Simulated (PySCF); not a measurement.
How methods differ on the ionisation energy of Fr

Fr [Rn] 7s1 (2S) → Fr⁺ [Rn] (1S), as a difference of total energies. All numbers are calculated (PySCF 2.14, scalar relativity by spin-free X2C-1e, in ANO-RCC-VTZP). Correlated levels: valence and next inner shell: [Xe] 4f14 5d10 frozen. The calculations carry no spin-orbit coupling.

```
                                method  ionisation energy (eV)
                                   UHF                   3.575
    MP2 (valence and next inner shell)                   3.909
SCS-MP2 (valence and next inner shell)                   3.839
   CCSD (valence and next inner shell)                   3.887
CCSD(T) (valence and next inner shell)                   3.912
```

Problem. How much does correlation contribute at CCSD(T) (valence and next inner shell)?

Solution. 3.912 − (3.575) = 0.337 eV, measured against UHF.

Errors of the correlated levels include the incompleteness of this basis and the frozen core.

For comparison: 4.073 eV (measured; NIST Atomic Spectra Database, ionization energies).
